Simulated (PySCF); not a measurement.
Isomers of C6H14NP.

All values: PBE0/pcSseg-1 (PySCF) at GFN2-xTB geometries, gas phase, one conformer each.

(1) Rank by dipole moment, highest first.
A. `[CH2:1]=[CH:2][P:3]([NH2:4])[CH2:5][CH2:6][CH2:7][CH3:8]` with C1–C2–P3–N4 -157°, C2–P3–N4–H 76° and -166°, C2–P3–C5–C6 176°, P3–C5–C6–C7 178°, C5–C6–C7–C8 179°
B. `[CH3:1][CH:2]([CH3:3])[P@@:4]1(=[NH:5])[CH2:6][C@H:7]1[CH3:8]` with C1–C2–P4–N5 85°
C. `[CH2:1]=[CH:2][CH2:3][P:4]([CH3:5])[N:6]([CH3:7])[CH3:8]` with C1–C2–C3–P4 112°, C2–C3–P4–C5 -64°, C3–P4–N6–C7 161°
D. `[CH3:1][N:2]([CH3:3])[CH2:4][PH:5][CH:6]1[CH2:7][CH2:8]1` with C1–N2–C4–P5 66°, N2–C4–P5–C6 156°, C4–P5–C6–C7 163°
E. `[CH3:1][C:2]([CH3:3])=[P:4][CH2:5][N:6]([CH3:7])[CH3:8]` with C2–P4–C5–N6 -176°, P4–C5–N6–C7 164°
F. `[NH2:1][P:2]1[CH2:3][CH2:4][CH2:5][CH2:6][CH2:7][CH2:8]1` with H–N1–P2–C3 172° and -71°, N1–P2–C3–C4 -172°, P2–C3–C4–C5 59°, C3–C4–C5–C6 -70°, C4–C5–C6–C7 101°

(2) Rank by HOMO–LUMO gap, highest first.
A. `[CH2:1]=[C:2]([CH3:3])[P:4]([CH2:5][CH3:6])[NH:7][CH3:8]` with C1–C2–P4–C5 -128°, C2–P4–C5–C6 68°, C2–P4–N7–C8 -178°
B. `[CH3:1][CH:2]([CH3:3])[P@@:4]1(=[NH:5])[CH2:6][C@H:7]1[CH3:8]` with C1–C2–P4–N5 85°
C. `[CH3:1][N:2]=[P@@:3]1([CH3:4])[CH2:5][CH2:6][C@@H:7]1[CH3:8]` with N2–P3–C5–C6 138°, P3–C5–C6–C7 -18°, C5–C6–C7–C8 145°, N2–P3–C7–C6 -123°
D. `[CH3:1][N:2]([CH3:3])[CH2:4][PH:5][CH:6]1[CH2:7][CH2:8]1` with C1–N2–C4–P5 66°, N2–C4–P5–C6 156°, C4–P5–C6–C7 163°
E. `[CH3:1][CH2:2]/[CH:3]=[P:4]/[CH2:5][N:6]([CH3:7])[CH3:8]` with C1–C2–C3–P4 1°, C3–P4–C5–N6 44°, P4–C5–N6–C7 -165°
F. `[CH2:1]=[CH:2][P:3]([CH2:4][CH3:5])[N:6]([CH3:7])[CH3:8]` with C1–C2–P3–C4 -141°, C2–P3–C4–C5 175°, C2–P3–N6–C7 -60°

(3) Rank by the highest Hirshfeld charge on any atom, highest value first.
A. `[CH3:1][CH2:2]/[CH:3]=[P:4]/[CH2:5][N:6]([CH3:7])[CH3:8]` with C1–C2–C3–P4 1°, C3–P4–C5–N6 44°, P4–C5–N6–C7 -165°
B. `[NH2:1][P:2]1[CH2:3][CH2:4][CH2:5][CH2:6][CH2:7][CH2:8]1` with H–N1–P2–C3 172° and -71°, N1–P2–C3–C4 -172°, P2–C3–C4–C5 59°, C3–C4–C5–C6 -70°, C4–C5–C6–C7 101°
C. `[CH3:1][N:2]([CH3:3])[CH2:4][PH:5][CH:6]1[CH2:7][CH2:8]1` with C1–N2–C4–P5 66°, N2–C4–P5–C6 156°, C4–P5–C6–C7 163°
D. `[CH2:1]=[CH:2][CH2:3][P:4]([CH3:5])[N:6]([CH3:7])[CH3:8]` with C1–C2–C3–P4 112°, C2–C3–P4–C5 -64°, C3–P4–N6–C7 161°
E. `[CH2:1]=[CH:2][P:3]([CH2:4][CH3:5])[N:6]([CH3:7])[CH3:8]` with C1–C2–P3–C4 -141°, C2–P3–C4–C5 175°, C2–P3–N6–C7 -60°
F. `[CH3:1][C:2]([CH3:3])=[P:4][CH2:5][N:6]([CH3:7])[CH3:8]` with C2–P4–C5–N6 -176°, P4–C5–N6–C7 164°

## Answers

(1) B (3.04 D), E (2.02 D), D (1.39 D), C (0.80 D), A (0.64 D), F (0.35 D).

(2) D (7.02 eV), B (6.80 eV), C (6.55 eV), F (6.22 eV), A (5.64 eV), E (5.05 eV).

(3) E (+0.195 e), D (+0.181 e), B (+0.167 e), C (+0.120 e), A (+0.080 e), F (+0.068 e).

All values together:

| SMILES | μ (D) | HOMO (eV) | LUMO (eV) | lowest IAO charge (e) | highest IAO charge (e) | lowest Hirshfeld charge (e) | highest Hirshfeld charge (e) |
| --- | --- | --- | --- | --- | --- | --- | --- |
| C=CP(CC)N(C)C | 1.47 | -6.26 | -0.04 | -0.450 (C) | +0.634 (P) | -0.123 (C) | +0.195 (P) |
| C=C(C)P(CC)NC | 0.83 | -5.73 | -0.09 | -0.617 (N) | +0.590 (P) | -0.198 (N) | +0.178 (P) |
| CN=P1(C)CCCC1 | 3.31 | -5.56 | 0.92 | -0.821 (N) | +1.319 (P) | -0.336 (N) | +0.405 (P) |
| C=CP(C)CN(C)C | 1.37 | -6.11 | 0.03 | -0.610 (C) | +0.509 (P) | -0.168 (C) | +0.157 (P) |
| CC/C=P/CN(C)C | 1.48 | -6.21 | -1.16 | -0.423 (C) | +0.282 (P) | -0.124 (C) | +0.080 (P) |
| C=CCP(C)N(C)C | 0.80 | -5.60 | 0.19 | -0.616 (C) | +0.593 (P) | -0.174 (C) | +0.181 (P) |
| CN(C)CPC1CC1 | 1.39 | -6.15 | 0.87 | -0.320 (C) | +0.331 (P) | -0.100 (N) | +0.120 (P) |
| CC(C)[P@@]1(=N)C[C@H]1C | 3.04 | -5.81 | 0.99 | -0.972 (N) | +1.268 (P) | -0.408 (N) | +0.372 (P) |
| C=CP(N)CCCC | 0.64 | -5.93 | -0.14 | -0.779 (N) | +0.612 (P) | -0.274 (N) | +0.173 (P) |
| CC(C)=PCN(C)C | 2.02 | -6.11 | -1.03 | -0.426 (C) | +0.292 (P) | -0.123 (C) | +0.068 (P) |
| NP1CCCCCC1 | 0.35 | -5.72 | 0.95 | -0.777 (N) | +0.581 (P) | -0.274 (N) | +0.167 (P) |
| CN=[P@@]1(C)CC[C@@H]1C | 2.94 | -5.67 | 0.89 | -0.802 (N) | +1.305 (P) | -0.323 (N) | +0.395 (P) |

Conformers: `[CH2:1]=[CH:2][P:3]([CH2:4][CH3:5])[N:6]([CH3:7])[CH3:8]` with C1–C2–P3–C4 -141°, C2–P3–C4–C5 175°, C2–P3–N6–C7 -60°; `[CH2:1]=[C:2]([CH3:3])[P:4]([CH2:5][CH3:6])[NH:7][CH3:8]` with C1–C2–P4–C5 -128°, C2–P4–C5–C6 68°, C2–P4–N7–C8 -178°; `[CH3:1][N:2]=[P:3]1([CH3:4])[CH2:5][CH2:6][CH2:7][CH2:8]1` with N2–P3–C5–C6 148°, P3–C5–C6–C7 -40°, C5–C6–C7–C8 50°, C6–C7–C8–P3 -36°; `[CH2:1]=[CH:2][P:3]([CH3:4])[CH2:5][N:6]([CH3:7])[CH3:8]` with C1–C2–P3–C4 30°, C2–P3–C5–N6 -164°, P3–C5–N6–C7 -69°; `[CH3:1][CH2:2]/[CH:3]=[P:4]/[CH2:5][N:6]([CH3:7])[CH3:8]` with C1–C2–C3–P4 1°, C3–P4–C5–N6 44°, P4–C5–N6–C7 -165°; `[CH2:1]=[CH:2][CH2:3][P:4]([CH3:5])[N:6]([CH3:7])[CH3:8]` with C1–C2–C3–P4 112°, C2–C3–P4–C5 -64°, C3–P4–N6–C7 161°; `[CH3:1][N:2]([CH3:3])[CH2:4][PH:5][CH:6]1[CH2:7][CH2:8]1` with C1–N2–C4–P5 66°, N2–C4–P5–C6 156°, C4–P5–C6–C7 163°; `[CH3:1][CH:2]([CH3:3])[P@@:4]1(=[NH:5])[CH2:6][C@H:7]1[CH3:8]` with C1–C2–P4–N5 85°; `[CH2:1]=[CH:2][P:3]([NH2:4])[CH2:5][CH2:6][CH2:7][CH3:8]` with C1–C2–P3–N4 -157°, C2–P3–N4–H 76° and -166°, C2–P3–C5–C6 176°, P3–C5–C6–C7 178°, C5–C6–C7–C8 179°; `[CH3:1][C:2]([CH3:3])=[P:4][CH2:5][N:6]([CH3:7])[CH3:8]` with C2–P4–C5–N6 -176°, P4–C5–N6–C7 164°; `[NH2:1][P:2]1[CH2:3][CH2:4][CH2:5][CH2:6][CH2:7][CH2:8]1` with H–N1–P2–C3 172° and -71°, N1–P2–C3–C4 -172°, P2–C3–C4–C5 59°, C3–C4–C5–C6 -70°, C4–C5–C6–C7 101°; `[CH3:1][N:2]=[P@@:3]1([CH3:4])[CH2:5][CH2:6][C@@H:7]1[CH3:8]` with N2–P3–C5–C6 138°, P3–C5–C6–C7 -18°, C5–C6–C7–C8 145°, N2–P3–C7–C6 -123°.

Timing: 12 timed runs behind this (PBE0/pcSseg-1 NMR shielding; inputs of 22 atoms) took 30 s to 3.4 min of wall time each (median 45 s), on one thread of various Arm Neoverse and Intel Xeon processors (where recorded). Some hosts were shared with other jobs.
